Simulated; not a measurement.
Reactions of CH8BFSi2, SMILES `BC(F)[SiH2][SiH3]`.

Calculated with an electronic-structure code (gas phase, PBE0-D4/def2-TZVP geometries, no zero-point term in ΔE). CBS: MP2 limit from def2 TZ/QZ plus the TZ coupled-cluster correction, frozen cores. This one scheme is used for every species. DFT in def2-TZVPP. B3LYP here is the variant with VWN-RPA as its local correlation; programs differ in this. Elements past krypton have def2 core potentials. For Br, Hf outer-core shells are correlated without core-valence functions, which leaves a few kJ/mol of doubt a bond. Scalar relativity is left out up to krypton. Each species was taken in one conformer, which may not be the lowest.

| reaction | CCSD(T)/CBS(def2) (kJ/mol) |
| --- | --- |
| `BC(F)[SiH2][SiH3]` + `C[O][Hf]([NH2])([OH])[OH]` → `C[O][Hf]([NH2])([OH])[O][SiH3]` + `BC(F)[SiH3]` | ? |
| `BC(F)[SiH2][SiH3]` + `BS[SiH2]C` → `BS[SiH2][SiH2][SiH3]` + `BC(C)F` | 19 |
| `BC(F)[SiH2][SiH3]` + `C[SiH2]O` → `BO[SiH2]C` + `FC[SiH2][SiH3]` | ? |
| `BC(F)[SiH2][SiH3]` + `CN[SiH2]F` → `BN(C)[SiH2]F` + `FC[SiH2][SiH3]` | -121 |
| `BC(F)[SiH2][SiH3]` + `CCl` → `BC(F)CCl` + `[SiH3][SiH3]` | ? |
| `BC(F)[SiH2][SiH3]` + `C=COC` → `C=CO[SiH2][SiH3]` + `BC(C)F` | -125 |
| `BC(F)[SiH2][SiH3]` + `[SiH3][SiH2][SiH3]` → `[SiH3][SiH2][SiH2][SiH3]` + `BC(F)[SiH3]` | -8 |
| `BC(F)[SiH2][SiH3]` + `[OH][Al]([OH])[Br]` → `[OH][Al]([Br])[O][SiH3]` + `BC(F)[SiH3]` | -106 |
| `BC(F)[SiH2][SiH3]` + `CO[SiH3]` → `B[SiH2]OC` + `FC[SiH2][SiH3]` | 41 |
| `BC(F)[SiH2][SiH3]` + `O=CO[SiH3]` → `O=CO[SiH2][SiH3]` + `BC(F)[SiH3]` | 2 |

**Question.** Fill in the missing values. (Best estimate.)

**Answer.** The program gave: `BC(F)[SiH2][SiH3]` + `C[O][Hf]([NH2])([OH])[OH]` → `C[O][Hf]([NH2])([OH])[O][SiH3]` + `BC(F)[SiH3]`: -117.3 kJ/mol; `BC(F)[SiH2][SiH3]` + `C[SiH2]O` → `BO[SiH2]C` + `FC[SiH2][SiH3]`: -124.4 kJ/mol; `BC(F)[SiH2][SiH3]` + `CCl` → `BC(F)CCl` + `[SiH3][SiH3]`: +27.6 kJ/mol.

Largest T1 diagnostic: 0.016, for `O=CO[SiH2][SiH3]`.

Wall-clock times of runs on species here (5 to 16 atoms): PBE0-D4/def2-TZVPP single point (25 runs), 1.3 to 6 s each on 2 to 4 threads, plus one NVIDIA H100 GPU for 2 of the runs; PBE0-D4/def2-TZVP vibrational analysis (22 runs), 16 s to 5.1 min each on 2 to 4 threads, plus one NVIDIA H100 GPU for 2 of the runs. They ran on various AMD EPYC, Arm Neoverse and Intel Xeon processors (where recorded). Some hosts and some GPUs were shared with other jobs. The program was a development build.
